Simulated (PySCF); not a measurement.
Isomers of C4H10O2Si2.

All values: PBE0/pcSseg-1 (PySCF) at GFN2-xTB geometries, gas phase, one conformer each.

Problem. Rank by the lowest Hirshfeld charge on any atom, highest value first.
A. `[CH3:1][C:2](=[O:3])[Si@@H:4]1[CH2:5][C@H:6]1[O:7][SiH3:8]` with C1–C2–Si4–C5 25°, C5–C6–O7–Si8 164°
B. `[CH2:1]=[CH:2][Si@:3]([OH:4])([CH:5]=[O:6])[SiH2:7][CH3:8]` with C1–C2–Si3–O4 -14°, C2–Si3–O4–H -97°, C2–Si3–C5–O6 121°, C2–Si3–Si7–C8 -59°
C. `[CH3:1][C:2](=[O:3])[C@@H:4]1[SiH2:5][C@H:6]1[O:7][SiH3:8]` with C1–C2–C4–Si5 -131°, Si5–C6–O7–Si8 -115°
D. `[CH3:1][O:2][C:3]1=[C:4]([CH3:5])[O:6][SiH2:7][SiH2:8]1` with C1–O2–C3–C4 163°

Solution. D (-0.208 e), A (-0.227 e), C (-0.252 e), B (-0.304 e).

Problem. Rank by the highest IAO charge on any atom, highest value first.
A. `[CH3:1][O:2][C:3]1=[C:4]([CH3:5])[O:6][SiH2:7][SiH2:8]1` with C1–O2–C3–C4 163°
B. `[CH3:1][C:2](=[O:3])[Si@@H:4]1[CH2:5][C@H:6]1[O:7][SiH3:8]` with C1–C2–Si4–C5 25°, C5–C6–O7–Si8 164°
C. `[CH2:1]=[CH:2][Si@@H:3]([OH:4])[C:5](=[CH2:6])[O:7][SiH3:8]` with C1–C2–Si3–O4 0°, C2–Si3–O4–H 111°, C2–Si3–C5–C6 70°, Si3–C5–O7–Si8 177°
D. `[CH:1]#[C:2][CH2:3][CH2:4][O:5][SiH2:6][O:7][SiH3:8]` with C2–C3–C4–O5 68°, C3–C4–O5–Si6 -111°, C4–O5–Si6–O7 171°, O5–Si6–O7–Si8 -47°
E. `[CH2:1]=[CH:2][Si@:3]([OH:4])([CH:5]=[O:6])[SiH2:7][CH3:8]` with C1–C2–Si3–O4 -14°, C2–Si3–O4–H -97°, C2–Si3–C5–O6 121°, C2–Si3–Si7–C8 -59°
F. `[CH3:1][O:2][C:3](=[O:4])/[C:5]([SiH3:6])=[CH:7]\[SiH3:8]` with C1–O2–C3–O4 -1°, O2–C3–C5–Si6 -1°

Solution. D (+1.231 e), C (+1.154 e), E (+0.960 e), B (+0.879 e), A (+0.733 e), F (+0.614 e).

Problem. Rank by LUMO energy, lowest first.
A. `[CH3:1][O:2][C:3](=[O:4])/[C:5]([SiH3:6])=[CH:7]\[SiH3:8]` with C1–O2–C3–O4 -1°, O2–C3–C5–Si6 -1°
B. `[CH:1]#[C:2][CH2:3][SiH2:4][O:5][SiH2:6][O:7][CH3:8]` with C2–C3–Si4–O5 60°, C3–Si4–O5–Si6 22°, Si4–O5–Si6–O7 50°, O5–Si6–O7–C8 177°
C. `[CH3:1][C:2](=[O:3])[Si@@H:4]1[CH2:5][C@H:6]1[O:7][SiH3:8]` with C1–C2–Si4–C5 25°, C5–C6–O7–Si8 164°
D. `[CH2:1]=[CH:2][Si@:3]([OH:4])([CH:5]=[O:6])[SiH2:7][CH3:8]` with C1–C2–Si3–O4 -14°, C2–Si3–O4–H -97°, C2–Si3–C5–O6 121°, C2–Si3–Si7–C8 -59°
E. `[CH2:1]=[CH:2][Si@@H:3]([OH:4])[C:5](=[CH2:6])[O:7][SiH3:8]` with C1–C2–Si3–O4 0°, C2–Si3–O4–H 111°, C2–Si3–C5–C6 70°, Si3–C5–O7–Si8 177°
F. `[CH:1]#[C:2][CH2:3][CH2:4][O:5][SiH2:6][O:7][SiH3:8]` with C2–C3–C4–O5 68°, C3–C4–O5–Si6 -111°, C4–O5–Si6–O7 171°, O5–Si6–O7–Si8 -47°

Solution. A (-1.92 eV), D (-1.59 eV), C (-1.36 eV), E (-0.38 eV), F (0.50 eV), B (0.71 eV).

All values together:

| SMILES | μ (D) | HOMO (eV) | LUMO (eV) | lowest IAO charge (e) | highest IAO charge (e) | lowest Hirshfeld charge (e) | highest Hirshfeld charge (e) |
| --- | --- | --- | --- | --- | --- | --- | --- |
| C=C[Si@@H](O)C(=C)O[SiH3] | 1.95 | -7.17 | -0.38 | -0.792 (O) | +1.154 (Si) | -0.305 (O) | +0.414 (Si) |
| COC1=C(C)O[SiH2][SiH2]1 | 1.58 | -5.75 | -0.31 | -0.604 (O) | +0.733 (Si) | -0.208 (O) | +0.324 (Si) |
| C#CCCO[SiH2]O[SiH3] | 1.45 | -7.69 | 0.50 | -0.886 (O) | +1.231 (Si) | -0.302 (O) | +0.445 (Si) |
| CC(=O)[Si@@H]1C[C@H]1O[SiH3] | 2.43 | -6.62 | -1.36 | -0.622 (O) | +0.879 (Si) | -0.227 (O) | +0.382 (Si) |
| COC(=O)/C([SiH3])=C\[SiH3] | 2.40 | -8.13 | -1.92 | -0.459 (O) | +0.614 (Si) | -0.201 (O) | +0.292 (Si) |
| C#CC[SiH2]O[SiH2]OC | 1.55 | -7.34 | 0.71 | -0.879 (O) | +1.228 (Si) | -0.299 (O) | +0.448 (Si) |
| C=C[Si@](O)(C=O)[SiH2]C | 2.20 | -6.80 | -1.59 | -0.792 (O) | +0.960 (Si) | -0.304 (O) | +0.346 (Si) |
| CC(=O)[C@@H]1[SiH2][C@H]1O[SiH3] | 2.16 | -6.72 | -0.75 | -0.623 (O) | +0.880 (Si) | -0.252 (O) | +0.385 (Si) |

Conformers: `[CH2:1]=[CH:2][Si@@H:3]([OH:4])[C:5](=[CH2:6])[O:7][SiH3:8]` with C1–C2–Si3–O4 0°, C2–Si3–O4–H 111°, C2–Si3–C5–C6 70°, Si3–C5–O7–Si8 177°; `[CH3:1][O:2][C:3]1=[C:4]([CH3:5])[O:6][SiH2:7][SiH2:8]1` with C1–O2–C3–C4 163°; `[CH:1]#[C:2][CH2:3][CH2:4][O:5][SiH2:6][O:7][SiH3:8]` with C2–C3–C4–O5 68°, C3–C4–O5–Si6 -111°, C4–O5–Si6–O7 171°, O5–Si6–O7–Si8 -47°; `[CH3:1][C:2](=[O:3])[Si@@H:4]1[CH2:5][C@H:6]1[O:7][SiH3:8]` with C1–C2–Si4–C5 25°, C5–C6–O7–Si8 164°; `[CH3:1][O:2][C:3](=[O:4])/[C:5]([SiH3:6])=[CH:7]\[SiH3:8]` with C1–O2–C3–O4 -1°, O2–C3–C5–Si6 -1°; `[CH:1]#[C:2][CH2:3][SiH2:4][O:5][SiH2:6][O:7][CH3:8]` with C2–C3–Si4–O5 60°, C3–Si4–O5–Si6 22°, Si4–O5–Si6–O7 50°, O5–Si6–O7–C8 177°; `[CH2:1]=[CH:2][Si@:3]([OH:4])([CH:5]=[O:6])[SiH2:7][CH3:8]` with C1–C2–Si3–O4 -14°, C2–Si3–O4–H -97°, C2–Si3–C5–O6 121°, C2–Si3–Si7–C8 -59°; `[CH3:1][C:2](=[O:3])[C@@H:4]1[SiH2:5][C@H:6]1[O:7][SiH3:8]` with C1–C2–C4–Si5 -131°, Si5–C6–O7–Si8 -115°.

Run times: 8 timed runs behind this (PBE0/pcSseg-1 NMR shielding; inputs of 18 atoms) took 38 to 83 s of wall time each (median 61 s), on one thread of Arm Neoverse N1 or Arm Neoverse V1. The hosts were shared with other jobs.
